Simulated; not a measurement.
The numbers below are computed, except where a source is named.
Minus the highest occupied eigenvalue as an estimate of the ionisation energy, Eu20+ to Eu39+. The LB94 potential has the -1/r tail that LDA and GGA lack but no energy functional. Level of theory: non-relativistic Kohn-Sham, LB94 model potential, spin-polarised, spherical densities, point nucleus; open shells are filled with parallel spins first (spin-orbit coupling, left out, can overturn this in heavy ions); relativity is left out, which matters for an element this heavy (a radial shooting solver on a logarithmic mesh with Libxc functionals).

| species | configuration | HOMO | -e(HOMO) (eV) | <r> (bohr) | IE, NIST (eV) | kind |
|---|---|---|---|---|---|---|
| Eu20+ | [Kr] 4d7 | 4d down | 632.70 | 0.582 | 630 | theory |
| Eu21+ | [Kr] 4d6 | 4d down | 670.84 | 0.575 | 667 | theory |
| Eu22+ | [Kr] 4d5 | 4d up | 715.18 | 0.570 | 709 | theory |
| Eu23+ | [Kr] 4d4 | 4d up | 754.76 | 0.564 | 755 | theory |
| Eu24+ | [Kr] 4d3 | 4d up | 794.96 | 0.557 | 795 | theory |
| Eu25+ | [Kr] 4d2 | 4d up | 835.77 | 0.551 | 838 | theory |
| Eu26+ | [Kr] 4d1 | 4d up | 877.20 | 0.545 | 879 | theory |
| Eu27+ | [Kr] | 4p | 1031.9 | 0.543 | 1037 | theory |
| Eu28+ | [Ar] 3d10 4s2 4p5 | 4p down | 1074.1 | 0.538 | 1078 | theory |
| Eu29+ | [Ar] 3d10 4s2 4p4 | 4p down | 1116.9 | 0.533 | 1124 | theory |
| Eu30+ | [Ar] 3d10 4s2 4p3 | 4p up | 1164.1 | 0.531 | 1167 | theory |
| Eu31+ | [Ar] 3d10 4s2 4p2 | 4p up | 1207.8 | 0.526 | 1249 | theory |
| Eu32+ | [Ar] 3d10 4s2 4p1 | 4p up | 1251.9 | 0.522 | 1296 | theory |
| Eu33+ | [Ar] 3d10 4s2 | 4s | 1360.5 | 0.518 | 1406 | theory |
| Eu34+ | [Ar] 3d10 4s1 | 4s up | 1406.7 | 0.515 | 1456.1 | semi-emp. |
| Eu35+ | [Ar] 3d10 | 3d | 2492.6 | 0.220 | 2495 | theory |
| Eu36+ | [Ar] 3d9 | 3d down | 2593.0 | 0.218 | 2591 | theory |
| Eu37+ | [Ar] 3d8 | 3d down | 2694.8 | 0.216 | 2697 | theory |
| Eu38+ | [Ar] 3d7 | 3d down | 2797.7 | 0.214 | 2807 | theory |
| Eu39+ | [Ar] 3d6 | 3d down | 2901.6 | 0.212 | 2914 | theory |

Reference values: NIST Atomic Spectra Database (exp. = measured, semi-emp. = semi-empirical, theory = theoretical value adopted there). Relativity is left out here, which matters for elements this heavy. Open shells are spherical and high-spin; term and fine-structure splittings are not resolved. For the highly charged ions the gap to NIST does not measure LB94 alone. Relativity, which these runs lack, binds the s electron of Eu34+ more strongly by about 26 eV (Dirac minus Schroedinger energy of a one-electron ion with the same level; inner penetration adds to it), while NIST minus -e(HOMO) is 49.388 eV. Steps in the NIST column where removal passes from j = l + 1/2 to j = l - 1/2 have no counterpart in these runs.

Cost: 20 timed runs behind this took 0.1 to 0.16 s of wall time each (median 0.14 s), on one thread (processor not recorded).
